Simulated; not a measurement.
The aluminium ion Al2+, 11 electrons, occupied as [Ne] 3s1. All-electron calculation, non-relativistic Kohn-Sham, LDA (Slater exchange, Perdew-Wang correlation), spin-polarised, spherical densities, point nucleus; open shells are filled with parallel spins first. Program: a radial shooting solver on a logarithmic mesh with Libxc functionals.

Normalised radial functions P(r) = r R(r), r in bohr:

r	1s down	2s down	3p up
0.01302	0.9938	0.2576	0.0031
0.01669	1.2145	0.3142	0.0050
0.02122	1.4562	0.3754	0.0079
0.02719	1.7275	0.4428	0.0125
0.03456	1.9971	0.5069	0.0193
0.04394	2.2509	0.5618	0.0294
0.0563	2.4624	0.5958	0.0447
0.07157	2.5773	0.5895	0.0658
0.09172	2.5596	0.5215	0.0956
0.1166	2.3804	0.3761	0.1332
0.1494	2.0264	0.1309	0.1803
0.1899	1.5617	-0.1924	0.2304
0.2434	1.0412	-0.5804	0.2788
0.3094	0.5960	-0.9428	0.3099
0.3934	0.2780	-1.2090	0.3095
0.5041	0.0966	-1.3062	0.2591
0.6408	0.0250	-1.2015	0.1514
0.8212	0.0041	-0.9310	-0.0200
1.044	0.0004	-0.6061	-0.2276
1.338	0.0000	-0.3115	-0.4483
1.701	0.0000	-0.1262	-0.6165
2.179	0.0000	-0.0357	-0.6836
2.77	0.0000	-0.0070	-0.6118
3.522	0.0000	-0.0008	-0.4332
4.513	0.0000	0.0000	-0.2267
5.737	0.0000	0.0000	-0.0864
7.352	0.0000	0.0000	-0.0209

1s down: eigenvalue -1521.9 eV, 0 radial nodes, <r> = 0.121 bohr, 90 % of the charge inside 0.216 bohr. 2s down: eigenvalue -127.50 eV, 1 radial node at r = 0.166 bohr, <r> = 0.629 bohr, 90 % of the charge inside 0.995 bohr. 3p up (empty): eigenvalue -17.971 eV, 1 radial node at r = 0.801 bohr, <r> = 2.50 bohr, 90 % of the charge inside 3.77 bohr.

Time and hardware: the calculation behind this took 0.15 s of wall time on one thread (processor not recorded).
